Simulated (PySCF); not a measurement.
Ga(Cl)2(OH)(OH2) (Cl2GaH3O2), SMILES O.[Cl][Ga]([Cl])[OH] (of its parts, which are bonded in the computed structure), neutral, multiplicity 1. Atoms are numbered in the order given.

```xyz
8

Ga    -0.1033     0.1344    -0.0888
Cl     1.5852     0.1016    -1.4350
Cl     0.2292     0.1911     2.0576
O     -1.7096     0.7816    -0.6779
H     -1.6395     1.3655    -1.4543
O     -1.1334    -1.7005    -0.1568
H     -1.9359    -1.2058    -0.4724
H     -1.3224    -1.9511     0.7722
```

The structure is a stationary point at PBE-D3(BJ)/def2-SVP. The structure was generated by enumeration; whether it is a known compound was not checked. Other conformers were not sampled.

All values below come from PBE-D3(BJ)/def2-SVP (PySCF).

Frequencies are harmonic and unscaled.

Problem. List the normal modes with their intensities. (An estimate is asked for; the answer gives what the named calculation found.)

Solution. 
```tsv
mode	ν (cm⁻¹)	IR (km/mol)	moving atoms (share of kinetic energy)
1	90	0.1	O 49 %, Cl 21 %, H 17 %, Ga 13 %
2	106	4.2	Cl 44 %, O 40 %, Ga 11 %
3	118	6.6	Cl 51 %, Ga 23 %, O 18 %
4	155	6.0	O 55 %, Cl 21 %, Ga 14 %, H 10 %
5	189	82.3	O 56 %, Ga 20 %, H 13 %, Cl 11 %
6	217	31.1	H 87 %
7	328	23.7	O 71 %, Ga 16 %, H 10 %
8	365	31.2	Cl 52 %, H 36 %
9	385	50.8	H 53 %, Cl 30 %, O 9 %
10	431	79.2	Cl 57 %, Ga 39 %
11	612	221.8	H 83 %, O 13 %
12	648	91.5	O 79 %, Ga 18 %
13	773	114.8	H 85 %, O 14 %
14	815	155.8	H 93 %
15	1550	62.1	H 93 %
16	3432	127.0	H 95 %
17	3679	106.8	H 94 %
18	3752	61.2	H 94 %
```
